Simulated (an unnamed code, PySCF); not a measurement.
This PySCF input computes a PBE0/def2-TZVPD energy:

```python
from pyscf import gto, scf, dft

mol = gto.M(
    atom='''
    O     1.41558330    1.82651640    0.01666077
    C     0.68328166    0.88307330    0.00229248
    C     0.88786830   -0.61789425   -0.22935126
    C    -0.64494966   -0.73952088   -0.37748231
    F    -1.22294417   -1.69324396    0.44586458
    C    -0.83654182    0.71550823    0.10464785
    H     1.24031812   -1.12146773    0.67381296
    H     1.51633985   -0.90399971   -1.07159160
    H    -0.98872167   -0.92964349   -1.39333524
    H    -1.44668483    1.38716316   -0.49768659
    H    -1.17737114    0.74801379    1.14209256
    ''',
    basis='def2-tzvpd',
    charge=0,
    spin=0,
    verbose=4,
)

mf = dft.RKS(mol, xc='pbe0').density_fit(auxbasis='def2-universal-jkfit')
mf.grids.level = 3
mf.conv_tol = 1e-9
mf.max_cycle = 100
mf.max_memory = 1500
mf.kernel()
if not mf.converged:
    mf = mf.newton()
    mf.kernel(mf.make_rdm1())
mf.analyze()
```

Problem. Write an input for the same energy in the unnamed code and say what it gives.

Solution. 
Unnamed-code input:
```yaml
crystal:
  periodic: [false, false, false]
  atoms:
    - {symbol: O, position_ang: [1.41558330, 1.82651640, 0.01666077]}
    - {symbol: C, position_ang: [0.68328166, 0.88307330, 0.00229248]}
    - {symbol: C, position_ang: [0.88786830, -0.61789425, -0.22935126]}
    - {symbol: C, position_ang: [-0.64494966, -0.73952088, -0.37748231]}
    - {symbol: F, position_ang: [-1.22294417, -1.69324396, 0.44586458]}
    - {symbol: C, position_ang: [-0.83654182, 0.71550823, 0.10464785]}
    - {symbol: H, position_ang: [1.24031812, -1.12146773, 0.67381296]}
    - {symbol: H, position_ang: [1.51633985, -0.90399971, -1.07159160]}
    - {symbol: H, position_ang: [-0.98872167, -0.92964349, -1.39333524]}
    - {symbol: H, position_ang: [-1.44668483, 1.38716316, -0.49768659]}
    - {symbol: H, position_ang: [-1.17737114, 0.74801379, 1.14209256]}
basis:
  gaussian:
    orbitals: def2-TZVPD
hamiltonian:
  xc: {name: PBE0}
output: {forces: true}
```
It gives -330.24161 Eh, and PySCF -330.24169 Eh, a difference of 0.08 mEh, from the treatment of integrals and grids.
